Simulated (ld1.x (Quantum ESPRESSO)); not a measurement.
**Building the PAW potential for holmium (Ho) (LDA (PZ), scalar-relativistic).**

Input for ld1.x (Quantum ESPRESSO) 7.5:

```
&input
   title='Ho', zed=67., rel=1, dft='PZ', iswitch=3,
   config='[Xe] 4f11 5d0 6s2 6p0',
   nld=4, rlderiv=2.70, eminld=-6.0, emaxld=5.0, deld=0.02
 /
 &inputp
   pseudotype=3, lpaw=.true., tm=.true., lloc=-1, rcloc=1.70,
   nlcc=.true., new_core_ps=.true., rcore=0.75,
   which_augfun='BESSEL', rmatch_augfun=0.60,
   file_pseudopw='Ho.UPF', file_wfcaegen='ae.wfc', file_wfcncgen='nc.wfc', file_beta='beta', file_chi='chi', file_wfcusgen='us.wfc'
 /
8
5S  1  0   2.00   0.00  1.70  2.40  0.0
6S  2  0   2.00   0.00  1.70  2.40  0.0
5P  2  1   6.00   0.00  2.00  2.50  0.0
6P  3  1   0.00   0.00  2.00  2.50  0.0
5D  3  2   0.00   0.00  0.60  0.75  0.0
5D  3  2   0.00   4.05  0.60  0.75  0.0
4F  4  3  11.00   0.00  0.80  1.05  0.0
4F  4  3   0.00   1.60  0.80  1.05  0.0
 &test
   configts(1)='4f11 5s2 5p6 5d0 6s2 6p0'
 /
```

Command:

```bash
ld1.x < Ho.in > Ho.out
```

Resulting log (shortened: banner, matrices, multipoles, cross overlaps and the repeated all-electron block are left out):

```
Program LD1 v.7.5
     --------------------------- All-electron run ----------------------------

     Ho
     scalar relativistic calculation

     atomic number is 67.00
     dft =PZ   lsd =0 sic =0 latt =0  beta=0.20 tr2=1.0E-14
     Exchange-correlation= PZ
                           (   1   1   0   0   0   0   0)
     mesh =1265 r(mesh) =  99.01857 a.u. xmin = -7.00 dx = 0.01250
     1 Ry =  13.60569312 eV, c = 137.03599908

     n l     nl                  e(Ry)          e(Ha)          e(eV)
     1 0     1S 1( 2.00)     -4075.5308     -2037.7654    -55450.4216
     2 0     2S 1( 2.00)      -681.7778      -340.8889     -9276.0600
     2 1     2P 1( 6.00)      -604.2304      -302.1152     -8220.9734
     3 0     3S 1( 2.00)      -152.2309       -76.1154     -2071.2065
     3 1     3P 1( 6.00)      -128.5363       -64.2682     -1748.8258
     4 0     4S 1( 2.00)       -30.0258       -15.0129      -408.5223
     4 1     4P 1( 6.00)       -22.2242       -11.1121      -302.3761
     3 2     3D 1(10.00)       -98.4172       -49.2086     -1339.0347
     5 0     5S 1( 2.00)        -3.7134        -1.8567       -50.5237
     5 1     5P 1( 6.00)        -1.9107        -0.9554       -25.9968
     4 2     4D 1(10.00)       -11.6868        -5.8434      -159.0068
     4 3     4F 1(11.00)        -0.2467        -0.1234        -3.3565
     5 2     5D 1( 0.00)        -0.0888        -0.0444        -1.2088
     6 0     6S 1( 2.00)        -0.2900        -0.1450        -3.9453
     6 1     6P 1( 0.00)        -0.0880        -0.0440        -1.1968

     final scf error:  6.3E-15 reached in  28 iterations

     Etot =  -25216.544618 Ry,  -12608.272309 Ha, -343088.567697 eV

     Ekin =   27267.811012 Ry,   13633.905506 Ha,  370997.468762 eV
     Encl =  -61815.767435 Ry,  -30907.883717 Ha, -841046.361877 eV
     Eh   =    9855.738769 Ry,    4927.869384 Ha,  134094.157188 eV
     Exc  =    -524.326964 Ry,    -262.163482 Ha,   -7133.831770 eV

     normalization and overlap integrals

     s(1S/1S) =  1.000000  <r> =   0.0208  <r2> =    0.0006  r(max) =   0.0132
     s(2S/2S) =  1.000000  <r> =   0.0881  <r2> =    0.0092  r(max) =   0.0749
     s(2P/2P) =  1.000000  <r> =   0.0781  <r2> =    0.0074  r(max) =   0.0605
     s(3S/3S) =  1.000000  <r> =   0.2301  <r2> =    0.0605  r(max) =   0.2113
     s(3P/3P) =  1.000000  <r> =   0.2290  <r2> =    0.0608  r(max) =   0.2086
     s(4S/4S) =  1.000000  <r> =   0.5191  <r2> =    0.3043  r(max) =   0.4821
     s(4P/4P) =  1.000000  <r> =   0.5504  <r2> =    0.3448  r(max) =   0.5068
     s(3D/3D) =  1.000000  <r> =   0.2079  <r2> =    0.0508  r(max) =   0.1687
     s(5S/5S) =  1.000000  <r> =   1.2761  <r2> =    1.8366  r(max) =   1.1278
     s(5P/5P) =  1.000000  <r> =   1.5232  <r2> =    2.6514  r(max) =   1.2941
     s(4D/4D) =  1.000000  <r> =   0.5967  <r2> =    0.4137  r(max) =   0.5196
     s(4F/4F) =  1.000000  <r> =   0.8557  <r2> =    1.0301  r(max) =   0.5196
     s(5D/5D) =  1.000000  <r> =   3.4687  <r2> =   15.5743  r(max) =   2.1336
     s(6S/6S) =  1.000000  <r> =   4.0077  <r2> =   18.3314  r(max) =   3.3461
     s(6P/6P) =  1.000000  <r> =   5.7948  <r2> =   38.8044  r(max) =   4.7484

     ------------------------ End of All-electron run ------------------------

     --------------------- Generating PAW atomic setup --------------------

      Generating local potential from pseudized AE potential:
      Matching radius rcloc =   1.7000

      Local pseudo, rcloc= 1.683 Estimated cut-off energy=     8.82 Ry

      Computing core charge for nlcc:

       r > 0.76 : true rho core
      Core charge pseudized with two Bessel functions
      Integrated core pseudo-charge :  26.63
      Wfc-us  5S rcutus= 2.388  Estimated cut-off energy=    10.00 Ry
      Wfc-us  6S rcutus= 2.388  Estimated cut-off energy=    20.42 Ry
      Wfc-us  5P rcutus= 2.510  Estimated cut-off energy=    13.59 Ry
      Wfc-us  6P rcutus= 2.510  Estimated cut-off energy=    25.30 Ry
      Wfc-us  5D rcutus= 0.756  Estimated cut-off energy=   296.42 Ry
      Wfc-us  5D rcutus= 0.756  Estimated cut-off energy=   330.48 Ry
      Wfc-us  4F rcutus= 1.046  Estimated cut-off energy=   143.82 Ry
      Wfc-us  4F rcutus= 1.046  Estimated cut-off energy=   165.59 Ry

     Required augmentation: BESSEL   radius:    0.600000
     Suggested rho cutoff for augmentation: 424.21 Ry

     Estimated PAW energy = -813.525925 Ryd

     ------------------- End of pseudopotential generation -------------------

     Computing logarithmic derivative in   2.68875

       Warning: n=3, l=2 expected 0 nodes, found 1
       Setting wfc to zero for this iteration
       (This warning will only be printed once per wavefunction)

       Zero norm: self consistency problem; state:  4 (l=  2, j=0.0)
     Computing logarithmic derivative in   2.68875
     Computing the partial wave expansion
     R is outside the sphere for l=    0 j= 0.00
     R is outside the sphere for l=    0 j= 0.00
     R is outside the sphere for l=    1 j= 0.00
     R is outside the sphere for l=    1 j= 0.00
     R is outside the sphere for l=    2 j= 0.00
     R is outside the sphere for l=    2 j= 0.00
     R is outside the sphere for l=    3 j= 0.00
     R is outside the sphere for l=    3 j= 0.00

     ---------------------- Testing the pseudopotential ----------------------

     Ho
     scalar relativistic calculation

     atomic number is 67.00   valence charge is 21.00
     dft = SLA  PZ   NOGX NOGC   lsd =0 sic =0 latt =0  beta=0.20 tr2=1.0E-14
     mesh =1265 r(mesh) =  99.01857 xmin = -7.00 dx = 0.01250

     n l     nl             e AE (Ry)        e PS (Ry)    De AE-PS (Ry)
     4 3     4F   1(11.00)       -0.24670       -0.24690        0.00020
     1 0     5S   1( 2.00)       -3.71342       -3.71356        0.00014
     2 1     5P   1( 6.00)       -1.91073       -1.91087        0.00014
     3 2     5D   1( 0.00)       -0.08885       -0.08885        0.00000
     2 0     6S   1( 2.00)       -0.28998       -0.29002        0.00004
     3 1     6P   1( 0.00)       -0.08797       -0.08800        0.00004

     eps = 9.0E-16  iter = 13

     Etot =  -25216.544618 Ry,  -12608.272309 Ha, -343088.567697 eV
     Etotps =  -813.525884 Ry,    -406.762942 Ha,  -11068.583520 eV

     Ekin =     638.546757 Ry,     319.273379 Ha,    8687.871222 eV
     Encl =   -1254.456782 Ry,    -627.228391 Ha,  -17067.754014 eV
     Ehrt =     326.710717 Ry,     163.355359 Ha,    4445.125759 eV
     Ecxc =    -524.326576 Ry,    -262.163288 Ha,   -7133.826487 eV
     (Ecc =    -103.742768 Ry,     -51.871384 Ha,   -1411.492268 eV)

     ---------------------- End of pseudopotential test ----------------------
```

Note: ghost state, extra bound levels that the all-electron valence spectrum of the same l lacks: d at -139.2 eV (p not tested). A true bound ghost makes a file unfit for plane-wave use. Its overlap operator is not positive definite in a basis up to 400 Ry (lowest eigenvalue p -0.26), so the file is unfit for use: the generalised eigenproblem breaks down once the basis is large enough, and its test numbers describe a broken file.

Generation and configuration tests took about 2 s on one core of a shared server CPU.
